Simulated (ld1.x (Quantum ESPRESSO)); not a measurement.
erbium PAW: all-electron and pseudo phase curves

* Element: Er
* Generator: ld1.x (Quantum ESPRESSO) 7.5
* Type: PAW
* Functional: PBE
* Relativity: fully relativistic
* Frozen core: [Kr] 4d10
* Valence charge: 22
* Reference configuration: 4f12 5s2 5p6 5d0 6s2 6p0
* Partial waves: 5s (bound): rcut 1.80, rcutus 2.20 bohr; 6s (bound): rcut 1.80, rcutus 2.20 bohr; 5p (bound): rcut 2.15, rcutus 2.60 bohr; 6p (bound, empty): rcut 2.15, rcutus 2.60 bohr; 5d (bound, empty): rcut 3.45, rcutus 4.00 bohr; 5d channel at 2.05 Ry: rcut 3.45, rcutus 4.00 bohr; 4f (bound): rcut 0.75, rcutus 0.80 bohr; 4f channel at 1.6 Ry: rcut 0.75, rcutus 0.80 bohr
* Local potential: all-electron potential smoothed inside 2.60 bohr (lloc = -1)
* Core correction: Bessel-smoothed model core, default radius (core density twice the valence density)
* Augmentation charge: PSQ, inside the norm-conserving radii

Open shells are filled in proportion to 2j + 1 (rel_dist='average').

The phase is arctan(r·u′/u) with u = r·R(r), unwrapped; energies in Ry, scanned from -6 to 5 Ry. A pole is an energy at which the radial function vanishes at the test radius. The pseudo phase is shifted by a multiple of π to meet the all-electron one at the reference energy, and phase errors are pseudo minus all-electron; the curves can meet again beyond the range given. Levels narrower than the energy grid can be missing from the lists of poles.

Task: For each channel, where are the poles, and over which energies does the pseudopotential scatter like the atom?

Result:

| channel | radius (bohr) | reference energy (Ry) | poles, all-electron | poles, pseudo | unbroken range about the reference energy with phases within 0.05 rad | phase error 1 Ry above the reference energy (rad) |
| --- | --- | --- | --- | --- | --- | --- |
| s | 4.37 | -0.28 | 0.20, 3.10 | 0.20, 2.69 | below 1.1 | -0.005 |
| p1/2 | 4.37 | -0.10 | -2.21, 0.72, 3.79 | -2.21, 0.71, 2.98 | below 1.4 | -0.007 |
| d3/2 | 4.37 | -0.08 | 0.11, 2.06 | 0.11, 2.06 | below 3.4 | +0.010 |
| d5/2 | 4.37 | -0.06 | 0.14, 2.11 | 0.14, 2.11 | below 3.5 | -0.005 |
| f7/2 | 4.37 | -0.20 | 1.64, 4.14 | 1.64, 4.16 | the whole range | +0.000 |

The ghost test of this file was not conclusive.

Phases in the d5/2 channel:

| E (Ry) | all-electron | pseudo |
| --- | --- | --- |
| -6.00 | 1.477 | 1.477 |
| -5.74 | 1.475 | 1.475 |
| -5.48 | 1.473 | 1.473 |
| -5.22 | 1.470 | 1.470 |
| -4.96 | 1.468 | 1.468 |
| -4.70 | 1.465 | 1.465 |
| -4.44 | 1.462 | 1.462 |
| -4.18 | 1.458 | 1.458 |
| -3.92 | 1.454 | 1.454 |
| -3.66 | 1.450 | 1.450 |
| -3.40 | 1.446 | 1.446 |
| -3.14 | 1.441 | 1.440 |
| -2.88 | 1.435 | 1.435 |
| -2.62 | 1.428 | 1.428 |
| -2.36 | 1.420 | 1.420 |
| -2.10 | 1.411 | 1.411 |
| -1.84 | 1.400 | 1.399 |
| -1.58 | 1.385 | 1.385 |
| -1.32 | 1.367 | 1.367 |
| -1.06 | 1.341 | 1.341 |
| -0.80 | 1.302 | 1.302 |
| -0.54 | 1.229 | 1.229 |
| -0.28 | 1.004 | 1.004 |
| -0.02 | -1.087 | -1.087 |
| 0.24 | -1.682 | -1.682 |
| 0.50 | -1.894 | -1.895 |
| 0.76 | -2.327 | -2.330 |
| 1.02 | -3.770 | -3.773 |
| 1.28 | -4.392 | -4.392 |
| 1.54 | -4.566 | -4.566 |
| 1.80 | -4.649 | -4.649 |
| 2.06 | -4.704 | -4.704 |
| 2.32 | -4.748 | -4.748 |
| 2.58 | -4.792 | -4.792 |
| 2.84 | -4.845 | -4.844 |
| 3.10 | -4.929 | -4.925 |
| 3.36 | -5.122 | -5.101 |
| 3.62 | -5.998 | -5.820 |
| 3.88 | -7.339 | -7.248 |
| 4.14 | -7.615 | -7.582 |
| 4.40 | -7.713 | -7.693 |
| 4.66 | -7.765 | -7.749 |
| 4.92 | -7.800 | -7.785 |

Timing: the run behind this took 5.1 s (wall time) on one thread (processor not recorded).
